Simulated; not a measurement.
Results of a calculation; reference values are marked as such.
All-electron atom: Sm7+ in [Kr] 4d10 4f(5/2: 2, 7/2: 0) 5s1 5p6 (not the ground configuration). Code: a radial shooting solver on a logarithmic mesh with Libxc functionals. Model: Dirac Kohn-Sham, relativistic LDA (MacDonald-Vosko exchange, VWN5 correlation), spin-unpolarised, spherical densities, finite nucleus; Fermi nuclear charge, rms radius 5.0819 fm.

Normalised radial functions P(r) = r R(r) (large component), r in bohr:

| r | 4d5/2 | 5p3/2 |
|---|---|---|
| 0.003642 | 0.0002 | 0.0079 |
| 0.004781 | 0.0005 | 0.0130 |
| 0.006275 | 0.0010 | 0.0210 |
| 0.008237 | 0.0022 | 0.0335 |
| 0.01081 | 0.0048 | 0.0525 |
| 0.01419 | 0.0100 | 0.0800 |
| 0.01863 | 0.0205 | 0.1178 |
| 0.02465 | 0.0418 | 0.1667 |
| 0.03235 | 0.0806 | 0.2178 |
| 0.04246 | 0.1485 | 0.2576 |
| 0.05574 | 0.2581 | 0.2598 |
| 0.07316 | 0.4153 | 0.1918 |
| 0.09603 | 0.6037 | 0.0343 |
| 0.126 | 0.7624 | -0.1842 |
| 0.1654 | 0.7781 | -0.3589 |
| 0.2189 | 0.5118 | -0.3332 |
| 0.2873 | -0.0580 | -0.0332 |
| 0.3771 | -0.7692 | 0.3839 |
| 0.495 | -1.2864 | 0.5630 |
| 0.6498 | -1.3432 | 0.2489 |
| 0.8529 | -0.9858 | -0.4043 |
| 1.119 | -0.5113 | -0.9261 |
| 1.469 | -0.1792 | -0.9679 |
| 1.944 | -0.0368 | -0.6038 |
| 2.552 | -0.0042 | -0.2287 |
| 3.35 | -0.0002 | -0.0475 |
| 4.397 | 0.0000 | -0.0047 |

4d5/2: eigenvalue -245.73 eV, 1 radial node at r = 0.281 bohr, <r> = 0.654 bohr, 90 % of the charge inside 0.977 bohr. 5p3/2: eigenvalue -112.65 eV, 3 radial nodes at r = 0.101, 0.294, 0.726 bohr, <r> = 1.40 bohr, 90 % of the charge inside 1.99 bohr.

Time and hardware: the calculation behind this took 0.11 s on one thread (processor not recorded).
